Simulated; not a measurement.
Values are calculated unless marked as measured or tabulated.
Ionisation ladder of polonium, from Po66+ to Po83+. Each ion is in the ground configuration listed by NIST, and IE = E(next ion) - E(this ion), with E = 0 for the bare nucleus. Level of theory: scalar-relativistic Kohn-Sham, r2SCAN, spin-polarised, spherical densities, finite nucleus; open shells are filled with parallel spins first (spin-orbit coupling, left out, can overturn this in heavy ions); meta-GGA in the generalised Kohn-Sham scheme; Fermi nuclear charge, rms radius 5.5628 fm (a radial shooting solver on a logarithmic mesh with Libxc functionals).

species	configuration	E (hartree)	IE, Delta-SCF (eV)	IE, NIST (eV)	kind	error (eV)
Po66+	[Ar]	-17241.5040	7998.8	7810	theory	+188.8
Po67+	[Ne] 3s2 3p5	-16947.5546	8135.8	7950	theory	+185.8
Po68+	[Ne] 3s2 3p4	-16648.5713	8269.4	8100	theory	+169.4
Po69+	[Ne] 3s2 3p3	-16344.6756	8461.8	8240	theory	+221.8
Po70+	[Ne] 3s2 3p2	-16033.7115	8601.5	9050	theory	-448.5
Po71+	[Ne] 3s2 3p1	-15717.6105	8738.0	9220	theory	-482.0
Po72+	[Ne] 3s2	-15396.4956	9571.4	9550	theory	+21.4
Po73+	[Ne] 3s1	-15044.7518	9728.7	9710	theory	+18.7
Po74+	[Ne]	-14687.2296	21400	20670	theory	+729.8
Po75+	[He] 2s2 2p5	-13900.8030	21772	21050	theory	+722.3
Po76+	[He] 2s2 2p4	-13100.6863	22134	21470	theory	+664.0
Po77+	[He] 2s2 2p3	-12287.2760	22671	21860	theory	+810.9
Po78+	[He] 2s2 2p2	-11454.1356	23053	24860	theory	-1806.6
Po79+	[He] 2s2 2p1	-10606.9401	23425	25360	theory	-1935.3
Po80+	[He] 2s2	-9746.0965	26052	25990	theory	+61.5
Po81+	[He] 2s1	-8788.7197	26448	26390.4	theory	+57.8
Po82+	[He]	-7816.7655	105510	105064.3	theory	+446.0
Po83+	1s1	-3939.3351	107195	106983.4	theory	+211.4

Reference values: NIST Atomic Spectra Database (exp. = measured, semi-emp. = semi-empirical, theory = theoretical value adopted there). The ionisation energy per charge of the ion left behind rises most, in proportion, at Po82+ ([He]), from 322.54 to 1271.2 eV. Open shells are spherical and high-spin; term and fine-structure splittings are not resolved. Spin-orbit splitting is averaged out at the scalar-relativistic level.

Run times: 18 timed runs behind this took 0.02 to 0.12 s of wall time each (median 0.07 s), on one thread (processor not recorded).
